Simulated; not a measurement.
Energy profile

The step: CH₆AlNO ([CH3][Al]([NH2])[OH]) + H₂ → CH₅AlO ([CH3][AlH][OH]) + NH₃ (still joined by a long Al–N bond); bonds formed: Al1–H6, N2–H5; bonds broken: H5–H6; bonds weakened to dative contacts: Al1–N2 (atoms numbered as in the saddle structure below).

Al1  (-0.168, 0.130, -0.377)
N2  (1.461, 0.604, 0.484)
C3  (-1.060, -1.445, 0.321)
O4  (-0.286, 0.527, -2.028)
H5  (0.371, 1.398, 0.794)
H6  (-0.610, 1.600, 0.620)
H7  (1.861, 0.046, 1.226)
H8  (2.196, 1.106, 0.004)
H9  (-1.008, -1.497, 1.413)
H10  (-0.606, -2.359, -0.073)
H11  (-2.117, -1.465, 0.042)
H12  (-0.034, 1.356, -2.427)
(Å)

Electronic energies by CCSD(T) at an estimated basis limit (MP2 extrapolated from triple and quadruple zeta, plus CCSD(T) − MP2 in triple zeta), on PBE0-D4/def2-TZVP structures; CH8AlNO, singlet; no counterpoise correction. Computed with an electronic-structure code (basis: def2-TZVPP and def2-QZVPP); correlated methods freeze the cores. Extrapolation: Hartree–Fock as exp(−7.88 √X), correlation as X^−2.97.

(1) Give the profile in eV, counted from the separated reactants. (Judge from chemistry; the value comes from the calculation.)

T1 diagnostic: at most 0.012.

## Answers

(1) Computed:
```
                                                                                                                          point      eV
separated: CH6AlNO (linked as [CH3][Al]([NH2])[OH]; Al1, N2, C3, O4, H7, H8, H9, H10, H11, H12; singlet) + H2 (H5, H6; singlet)   0.000
                                                                                                                start structure  -0.036
                                                                                                                         saddle   0.987
                                                                                                                  end structure  -0.381
      separated: CH5AlO (linked as [CH3][AlH][OH]; Al1, C3, O4, H6, H9, H10, H11, H12; singlet) + NH3 (N2, H5, H7, H8; singlet)   0.763
```

For scale, one of the runs: CCSD(T)/def2-TZVPP, 247 basis functions (an equivalent command: `dft run in.yaml --threads 4`). Hardware: 4 CPU threads, shared host. Wall time 110 s; peak host memory 5.1 GiB.
